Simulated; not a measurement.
The numbers below are computed, except where a source is named.
Species: the bohrium ion Bh2+. Configuration: [Rn] 5f13 6d3 7s2 7p1 (not the ground configuration).

Code: a radial shooting solver on a logarithmic mesh with Libxc functionals. Model: Dirac Kohn-Sham, LDA (Slater exchange, Perdew-Wang correlation), spin-unpolarised, spherical densities, point nucleus; open shells fill j = l - 1/2 first.

Energy parts (hartree):
total: -41862.4920
kinetic: 57827.1562
electron-nucleus: -114101.9284
Hartree: 15032.7165
exchange-correlation: -620.4363

Orbitals (lengths in bohr, moments of r in powers of bohr; <r^-3> diverges for s and p1/2):
orbital,occ.,eigenvalue (hartree),<r^2>,<r^-3>,<r>,small-component weight
1s1/2,2,-6250.075,0.0001636,-,0.01063,1.85e-01
2s1/2,2,-1243.110,0.002348,-,0.04376,4.51e-02
2p1/2,2,-1203.018,0.001553,-,0.03452,4.52e-02
2p3/2,4,-893.9134,0.002706,62040,0.04707,3.52e-02
3s1/2,2,-329.1735,0.01543,-,0.1154,1.57e-02
3p1/2,2,-311.2588,0.01363,-,0.1074,1.57e-02
3p3/2,4,-237.2744,0.01963,16480,0.1298,1.27e-02
3d3/2,4,-211.2525,0.01444,2978,0.1109,1.26e-02
3d5/2,6,-197.9485,0.01598,2062,0.1171,1.20e-02
4s1/2,2,-92.11300,0.06974,-,0.2481,6.04e-03
4p1/2,2,-83.77120,0.06833,-,0.2445,5.93e-03
4p3/2,4,-63.07549,0.09309,4717,0.2862,4.78e-03
4d3/2,4,-50.61436,0.08915,826.8,0.2782,4.56e-03
4d5/2,6,-47.13078,0.09635,553.0,0.2896,4.31e-03
4f5/2,6,-30.71842,0.08411,148.0,0.2696,3.97e-03
4f7/2,8,-29.71374,0.08732,135.2,0.2750,3.86e-03
5s1/2,2,-23.46633,0.2748,-,0.4954,2.22e-03
5p1/2,2,-19.89610,0.2890,-,0.5069,2.11e-03
5p3/2,4,-14.16168,0.3925,1299,0.5912,1.65e-03
5d3/2,4,-9.11295,0.4542,201.6,0.6327,1.41e-03
5d5/2,6,-8.28337,0.4930,131.9,0.6593,1.32e-03
5f5/2,6,-2.47300,0.7640,23.83,0.8069,8.81e-04
5f7/2,7,-2.31745,0.8033,21.30,0.8270,8.43e-04
6s1/2,2,-4.61263,1.206,-,1.040,6.12e-04
6p1/2,2,-3.42162,1.418,-,1.126,5.20e-04
6p3/2,4,-2.33236,2.068,232.1,1.359,3.60e-04
6d3/2,3,-1.02227,3.637,22.22,1.786,2.03e-04
6d5/2,0,-0.93370,4.071,13.84,1.889,1.81e-04
7s1/2,2,-0.95217,6.698,-,2.453,1.13e-04
7p1/2,1,-0.68281,9.073,-,2.851,8.29e-05
7p3/2,0,-0.53572,12.85,32.55,3.397,6.02e-05

The highest occupied level is 7p1/2 at -18.580 eV. The configuration is held as typed, so some empty levels lie below it. The density falls to 0.001 e/bohr^3 at r = 4.26 bohr. Summed over all electrons, <r^2> = 67.68 bohr^2, which gives a Langevin (diamagnetic) susceptibility term of -53.6 x 10^-6 cm^3/mol.

Run time: the run behind this took 0.27 s of wall time on one thread (processor not recorded).
